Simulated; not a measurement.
Input file:

```yaml
crystal:
  periodic: [false, false, false]
  atoms:
    - { symbol: Si, position_ang: [-0.2593, 0.7944, 0.3626] }
    - { symbol: Cl, position_ang: [2.088, -0.0502, 0.3147] }
    - { symbol: O, position_ang: [-0.8018, -0.6358, 0.8447] }
    - { symbol: C, position_ang: [-0.2494, -1.7543, 1.4748] }
    - { symbol: H, position_ang: [-1.6324, 1.2875, 0.17] }
    - { symbol: H, position_ang: [0.4057, 1.8185, 1.1478] }
    - { symbol: H, position_ang: [1.0704, 0.4698, -1.0175] }
    - { symbol: C, position_ang: [0.0319, 0.9769, -1.7893] }
    - { symbol: H, position_ang: [0.7326, -1.9936, 1.0659] }
    - { symbol: H, position_ang: [-0.9267, -2.5944, 1.3198] }
    - { symbol: H, position_ang: [-0.1502, -1.5609, 2.5449] }
    - { symbol: H, position_ang: [-0.8348, 0.3772, -2.0303] }
    - { symbol: H, position_ang: [-0.2036, 2.0309, -1.7859] }
    - { symbol: H, position_ang: [0.7296, 0.8339, -2.6224] }
basis:
  gaussian: { orbitals: def2-mTZVP }
hamiltonian:
  xc: pbe0
  dispersion: d4
relax:
  f_tol: 0.15
  max_steps: 25
  restrain:
    - { distance: [0, 7], at: 1.87, k: 30.0 }
    - { distance: [6, 1], at: 1.33, k: 30.0 }
    - { distance: [0, 1], at: 3.43, k: 30.0 }
    - { distance: [6, 7], at: 2.37, k: 30.0 }
```

Run as:

```bash
$ dft run input.yaml --threads 4 --pin off --max-ram 5120MiB --backend cpu --events-out ev --progress --plain --runs-dir out
```

Hardware: 4 threads of Arm Neoverse N1, with other jobs on the host.

Problem. Roughly how long does this run take, and how much memory?

Solution. 72 s, with a peak of 0.38 GiB, for 16 ionic steps.
